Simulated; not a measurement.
Reactions of C3H4BrNO (`CC(=O)C(=N)Br`).

Program: an electronic-structure code. Geometries: PBE0-D4/def2-TZVP. ΔE: electronic, gas phase. CCSD(T)/CBS is the MP2 limit (def2-TZVPP, def2-QZVPP) plus CCSD(T) − MP2 in def2-TZVPP, frozen cores. This one scheme is used for every species, atoms too. Open shells (•) are unrestricted, without spin–orbit coupling. Spin–orbit coupling would lower the free atoms: a little for C, O; clearly for Br. Bonds to Br, Ge are less sure, by a few kJ/mol each and by 10 to 20 or more in all where they break to atoms, as the def2 sets lack core-valence functions. Scalar relativity is left out up to krypton. One conformer a species, not always the lowest.

(1) Order these by ΔE at CCSD(T)/CBS, lowest first. (An estimate is asked.)
A. `CC(=O)C(=N)Br` → Br• + 3 C• + 4 H• + N• + O•
B. `CC(=O)C(=N)Br` + `O[SiH3]` → `CC(=O)O[SiH3]` + `N=CBr`
C. `CC(=O)C(=N)Br` + `O[SiH2][S][GeH3]` → `CO[SiH2][S][GeH3]` + `N=C(Br)C=O`
D. `CC(=O)C(=N)Br` + CH₃OH → `N=C(Br)CO` + `CC=O`
E. `CC(=O)C(=N)Br` + H₂O → `N=C(O)Br` + `CC=O`
F. `CC(=O)C(=N)Br` → `[CH2]` (triplet) + `N=C(Br)C=O`
G. `CC(=O)C(=N)Br` + H₂ → `N=C(Br)C=O` + CH₄

Largest T1 diagnostic: 0.014, for `CC(=O)O[SiH3]`.

Results:

(1) G (-35.6 kJ/mol), B (-21.1 kJ/mol), D (-8.0 kJ/mol), E (+51.1 kJ/mol), C (+88.5 kJ/mol), F (+467.5 kJ/mol), A (+4072.6 kJ/mol).

Wall-clock times of runs on species here (2 to 13 atoms): PBE0-D4/def2-TZVPP single point (15 runs), 0.05 to 6 s each on 2 to 4 threads, plus one NVIDIA H100 GPU for one of the runs; PBE0-D4/def2-TZVP vibrational analysis (13 runs), 0.15 s to 3.8 min each on 2 to 4 threads. They ran on various AMD EPYC and Arm Neoverse processors (where recorded). Some hosts and some GPUs were shared with other jobs. The program was a development build.
